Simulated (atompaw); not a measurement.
Sb: variants of one PAW (atompaw) potential

Base potential:

atompaw 4.2.0.5 input, output lines left out:

```
Sb 51
GGA-PBE scalarrelativistic loggrid 1500 logderivrange -3 5 201
5 5 4 0 0 0
5 0 1
5 1 4
0 0 0
c
c
c
c
v
c
c
c
v
c
c
2
2.70 1.95 2.10 2.35
y
-0.6
n
y
0.15
n
y
0.4
y
2.65
n
custom polynom vanderbiltortho sinc
3 0.5 vpsmatchnc
1.65
1.65
2.70
2.70
2.70
2.70
```

All-electron outer shells of the reference configuration (PBE, scalar-relativistic, ld1.x):

| shell | level (eV) | outermost node (bohr) | outermost maximum (bohr) |
| --- | --- | --- | --- |
| 4p | -103.25 | 0.39 | 0.76 |
| 4d | -34.91 | 0.38 | 0.84 |
| 5s | -13.62 | 0.95 | 1.88 |
| 5p | -5.41 | 1.04 | 2.32 |

Cutoffs, loose and tight: the cutoffs (Ry, on a coarse ladder) from which the occupation-weighted sum of valence levels, in a spherical-Bessel basis at the reference potential, stays within 10 and 1 mRy of its value at 400 Ry. They see the waves, projectors and local potential, not the compensation charge or the core. A dash means not determined.

A true bound ghost makes a file unfit for plane-wave use even where its test errors are small: the radial tests pick states by their node count and pass the ghost by.

```tsv
change	outcome	cutoff, loose	cutoff, tight	bound ghosts
base	generated	18 Ry	21 Ry	p, s, d
wave 5p (bound): rc 2.70 bohr becomes 5p (bound): rc 1.50 bohr	failed: atompaw: The overlap operator has at least one negative eigenvalue!	–	–	–
wave 5p (bound): rc 2.70 bohr becomes 5p (bound): rc 1.66 bohr	failed: atompaw: The overlap operator has at least one negative eigenvalue!	–	–	–
wave 5p (bound): rc 2.70 bohr becomes 5p (bound): rc 1.88 bohr	failed: atompaw: The overlap operator has at least one negative eigenvalue!	–	–	–
```

Q: What comes out with this change to the base: wave 5p (bound): rc 2.70 bohr becomes 5p (bound): rc 2.58 bohr?

A: outcome: generated; cutoff, loose: 18 Ry; cutoff, tight: 21 Ry; bound ghosts: s, p, d.

Q: What comes out with this change to the base: wave 5p (bound): rc 2.70 bohr becomes 5p (bound): rc 2.42 bohr?

A: outcome: generated; cutoff, loose: 18 Ry; cutoff, tight: 25 Ry; bound ghosts: s, p, d.

Q: What comes out with this change to the base: wave 5p (bound): rc 2.70 bohr becomes 5p (bound): rc 2.18 bohr?

A: outcome: generated; cutoff, loose: 21 Ry; cutoff, tight: 25 Ry; bound ghosts: s, p, d.

Run times: 7 timed runs behind this (3 unconverged or failed) lasted 7 to 11 s of wall time each (median 7.7 s), on one thread (processor not recorded).
